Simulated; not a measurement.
Reactions of C2H3Cl3SSi (`C=CS[Si](Cl)(Cl)Cl`).

Isolated molecules relaxed with PBE0-D4/def2-TZVP; ΔE leaves out vibrations. CBS: MP2 limit from def2 TZ/QZ plus the TZ coupled-cluster correction, frozen cores. This one scheme is used for every species, atoms too. DFT in def2-TZVPP. B3LYP here is the variant with VWN-RPA as its local correlation; programs differ in this. Open shells (•) are unrestricted, without spin–orbit coupling. Spin–orbit coupling would lower the free atoms: a little for C, Cl, S, Si. def2 core potentials past Kr. For I outer-core shells are correlated without core-valence functions, so the limit isn't a true one: a few kJ/mol of doubt a bond, and 10 to 20 or more in all where bonds break to atoms. Each species was taken in one conformer, which may not be the lowest.

| reaction | B3LYP-D4 (kJ/mol) | B2PLYP (kJ/mol) | HF/CBS(def2) (kJ/mol) |
| --- | --- | --- | --- |
| `C=CS[Si](Cl)(Cl)Cl` + `CCS` → `C=CSCC` + `S[Si](Cl)(Cl)Cl` | -15 | -18 | -17 |
| `C=CS[Si](Cl)(Cl)Cl` + `CCCCO` → `C=COCCCC` + `S[Si](Cl)(Cl)Cl` | -5 | -8 | -17 |
| `C=CS[Si](Cl)(Cl)Cl` + CH₃OH → `CO[Si](Cl)(Cl)Cl` + `C=CS` | -59 | -67 | -90 |
| `C=CS[Si](Cl)(Cl)Cl` + `S[SiH2]Cl` → `Cl[SiH2]S[Si](Cl)(Cl)Cl` + `C=CS` | -8 | -5 | -6 |
| `C=CS[Si](Cl)(Cl)Cl` + H₂O → `O[Si](Cl)(Cl)Cl` + `C=CS` | -50 | -62 | -88 |
| `C=CS[Si](Cl)(Cl)Cl` + silanol → `[SiH3]O[Si](Cl)(Cl)Cl` + `C=CS` | -74 | -79 | -111 |
| `C=CS[Si](Cl)(Cl)Cl` + acetylene → `C#C[Si](Cl)(Cl)Cl` + `C=CS` | 21 | 11 | 0 |
| `C=CS[Si](Cl)(Cl)Cl` → 2 C• + 3 Cl• + 3 H• + S• + Si• | 3707 | 3665 | 2711 |
| `C=CS[Si](Cl)(Cl)Cl` + HI → `Cl[Si](Cl)(Cl)I` + `C=CS` | -15 | -21 | -30 |

(1) Give the CCSD(T)/CBS values in the same order. (An estimate is asked.)

Largest T1 diagnostic: 0.013, for `C#C`.

Results:

(1) Computed: -17, -1, -58, -7, -48, -72, 20, 3740, -21 kJ/mol.

Wall-clock times of runs on species here (2 to 19 atoms): PBE0-D4/def2-TZVPP single point (19 runs), 0.2 to 14 s each on 2 to 4 threads, plus one NVIDIA H100 GPU for 5 of the runs; PBE0-D4/def2-TZVP vibrational analysis (14 runs), 0.8 s to 3.7 min each on 2 to 4 threads. They ran on various AMD EPYC, Arm Neoverse and Intel Xeon processors (where recorded). Some hosts and some GPUs were shared with other jobs. The program was a development build.
